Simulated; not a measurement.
Values are calculated unless marked as measured or tabulated.
Orbital eigenvalues (eV) of the berkelium ion Bk16+, [Hg] 5f1, at several levels of relativity; Dirac values are averaged over j with weights 2j + 1. Spin-unpolarised spherical Kohn-Sham, PBE, point nucleus unless stated (finite: rms radius 5.8153 fm), a radial shooting solver on a logarithmic mesh with Libxc functionals. A level marked "c x" has the speed of light scaled by that factor and shares open shells by 2j + 1; other Dirac levels either fill j = l - 1/2 first or share by 2j + 1.

shell,non-rel.,scalar-rel.,"scalar-rel., finite nucleus","Dirac, c x 0.85","change of magnitude, last against first (%)"
3s,-5354.7,-6800.8,-6787.3,-7736.6,+44.48
3p,-5055.9,-5506.9,-5507.5,-5925.4,+17.20
3d,-4497.8,-4483.4,-4483.8,-4436.7,-1.36
4s,-1615.1,-2014.0,-2010.3,-2273.5,+40.76
4p,-1474.5,-1592.1,-1592.3,-1703.6,+15.53
4d,-1211.8,-1202.3,-1202.4,-1188.0,-1.96
4f,-846.17,-801.37,-801.50,-776.34,-8.25
5s,-581.47,-688.50,-687.51,-758.01,+30.36
5p,-523.64,-551.54,-551.61,-579.27,+10.63
5d,-420.11,-414.84,-414.89,-410.44,-2.30
5f,-291.77,-281.05,-281.09,-275.85,-5.45
6s,-279.69,-313.28,-312.98,-334.46,+19.58

Cost: 4 timed runs behind this took 0.14 to 0.22 s of wall time each, on one thread (processor not recorded).
